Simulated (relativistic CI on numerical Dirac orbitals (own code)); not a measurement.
# Line list: Electric-dipole lines, Rg73+

Computed by Dirac-Coulomb-Breit CI, orbitals from a KLI potential per configuration, model QED (radiative potential, 1s self-energy scaled to tabulated hydrogen-like ionisation energies up to Z = 110 and extrapolated), unscaled Slater integrals (own radial code, finite nucleus).

Configuration list (outside the closed core [Ar] 3d10): 4s2 4p6 4d2, 4s2 4p6 4d 4f, 4s2 4p5 4d3, 4s2 4p5 4d2 4f, 4s 4p6 4d3, 4s 4p6 4d2 4f, 4s2 4p6 4f 5s, 4s2 4p6 4d 5s, 4s2 4p6 4d 5p, 4s2 4p6 4f2, 4s2 4p5 4f3, 4s 4p6 4f3, 4s2 4p6 4f 5p, 4s2 4p5 4f2 5p, 4s 4p6 4f2 5p. Double excitations out of closed p, d and f shells are left out; levels of such configurations are missing from the list, as are those of other unlisted configurations, and high levels can miss mixing partners.

| λ vac (Å) | Lower | Upper | A (s⁻¹) | gf | Branching (%) |
| --- | --- | --- | --- | --- | --- |
| 22.410 | 4s2 4p6 4d2 3F_2 [1] | 4s2 4p6 4d 4f 3G°_3 [38] | 1.06e+13 | 5.56e+00 | 99.9 |
| 22.721 | 4s2 4p6 4d2 3F_3 [3] | 4s2 4p6 4d 4f 3F°_3 [80] | 5.07e+12 | 2.75e+00 | 55.3 |
| 22.763 | 4s2 4p6 4d2 3F_3 [3] | 4s2 4p6 4d 4f 3G°_4 [79] | 4.43e+12 | 3.10e+00 | 49.1 |
| 22.790 | 4s2 4p6 4d2 3P_0 [2] | 4s2 4p6 4d 4f 3D°_1 [40] | 7.87e+12 | 1.84e+00 | 87.9 |
| 22.840 | 4s2 4p6 4d2 3P_2 [4] | 4s2 4p6 4d 4f 3D°_2 [81] | 6.08e+12 | 2.38e+00 | 68.4 |
| 22.850 | 4s2 4p6 4d2 3P_1 [6] | 4s2 4p6 4d 4f 3P°_1 [82] | 6.42e+12 | 1.51e+00 | 77.4 |
| 23.020 | 4s2 4p6 4d2 3P_2 [4] | 4s2 4p6 4d 4f 3F°_3 [80] | 3.97e+12 | 2.21e+00 | 43.4 |
| 23.192 | 4s2 4p6 4d2 1G_4 [5] | 4s2 4p6 4d 4f 3G°_4 [79] | 4.59e+12 | 3.33e+00 | 50.9 |
| 23.281 | 4s2 4p6 4d2 1G_4 [5] | 4s2 4p6 4d 4f 1H°_5 [78] | 5.98e+12 | 5.34e+00 | 99.9 |
| 23.294 | 4s2 4p6 4d2 3F_2 [1] | 4s2 4p6 4d 4f 3F°_2 [37] | 6.62e+12 | 2.69e+00 | 99.9 |
| 23.497 | 4s2 4p5 4d3 3P°_1 [9] | 4s2 4p5 4d2 4f 3D_2 [121] | 3.82e+12 | 1.58e+00 | 89.0 |
| 23.521 | 4s2 4p5 4d3 3H°_6 [21] | 4s2 4p5 4d2 4f 3I_7 [195] | 4.66e+12 | 5.80e+00 | 99.7 |
| 23.527 | 4s2 4p5 4d3 3F°_3 [11] | 4s2 4p5 4d2 4f 3F_3 [123] | 3.27e+12 | 1.90e+00 | 80.4 |
| 23.546 | 4s2 4p5 4d3 3F°_3 [11] | 4s2 4p5 4d2 4f 3G_4 [122] | 4.45e+12 | 3.33e+00 | 98.3 |
| 23.575 | 4s2 4p5 4d3 3D°_2 [7] | 4s2 4p5 4d2 4f 3F_3 [115] | 3.54e+12 | 2.07e+00 | 91.2 |
| 23.657 | 4s2 4p5 4d3 3G°_5 [19] | 4s2 4p5 4d2 4f 3I_6 [193] | 3.53e+12 | 3.85e+00 | 82.3 |
| 24.194 | 4s2 4p6 4d2 3F_4 [8] | 4s2 4p5 4d3 3D°_3 [111] | 5.47e+12 | 3.36e+00 | 78.3 |
| 24.303 | 4s2 4p6 4d2 1G_4 [5] | 4s2 4p5 4d3 1F°_3 [77] | 5.59e+12 | 3.46e+00 | 92.9 |
| 24.312 | 4s2 4p6 4d2 3F_3 [3] | 4s2 4p5 4d3 3D°_2 [75] | 4.76e+12 | 2.11e+00 | 79.8 |
| 24.431 | 4s2 4p6 4d2 3P_2 [4] | 4s2 4p5 4d3 3S°_1 [76] | 4.37e+12 | 1.17e+00 | 69.0 |
| 24.576 | 4s2 4p6 4d2 3F_3 [3] | 4s2 4p5 4d3 3F°_4 [74] | 1.04e+12 | 8.50e-01 | 27.5 |
| 24.577 | 4s2 4p6 4d2 3F_4 [8] | 4s2 4p5 4d3 3F°_4 [108] | 6.27e+12 | 5.11e+00 | 99.8 |
| 24.605 | 4s2 4p6 4d2 3F_2 [1] | 4s2 4p5 4d3 3D°_1 [35] | 4.41e+12 | 1.20e+00 | 87.7 |
| 25.078 | 4s2 4p6 4d2 1G_4 [5] | 4s2 4p5 4d3 3F°_4 [74] | 2.74e+12 | 2.32e+00 | 72.3 |
| 25.121 | 4s2 4p6 4d2 3F_3 [3] | 4s2 4p5 4d3 3F°_3 [67] | 2.09e+12 | 1.38e+00 | 76.4 |
| 25.285 | 4s2 4p6 4d2 3P_1 [6] | 4s2 4p5 4d3 1D°_2 [72] | 2.29e+12 | 1.10e+00 | 76.6 |
| 25.293 | 4s2 4p6 4d2 1D_2 [12] | 4s2 4p5 4d3 3P°_2 [100] | 4.17e+12 | 2.00e+00 | 99.9 |
| 26.058 | 4s2 4p6 4d2 3F_3 [3] | 4s2 4p5 4d3 3G°_4 [59] | 8.15e+11 | 7.47e-01 | 97.1 |
| 26.258 | 4s2 4p6 4d2 3F_4 [8] | 4s2 4p5 4d3 3G°_5 [93] | 2.33e+12 | 2.65e+00 | 100.0 |
| 29.562 | 4s2 4p6 4d2 3F_4 [8] | 4s2 4p6 4d 4f 3G°_5 [87] | 1.09e+12 | 1.57e+00 | 97.7 |

Terms are leading LS components. Brackets give the number of a level in order of energy, since labels repeat. The list gives strong lines, with weight on those to low levels, without lines whose two gauges differ by over a factor of 2.5, among the lowest 200 of 1718 levels, so that lines to higher ones, which can be the strongest, are missing. Levels whose partners in the same complex of configurations lie outside the list can be far off, and so can their lines. Rates are taken at the computed energies, electric ones in the length gauge.

At this charge energies of transitions that change n are usually good to better than 1 %, and those within a shell (Δn = 0) to a few per cent.

LS names give the leading component of a level, which can be under half, so a name can repeat, a term be missing and a line seem to break the LS rules.

Cost: the run behind this took 2.2 s on one thread of Arm Neoverse N1. The host was shared, so the time is rough.
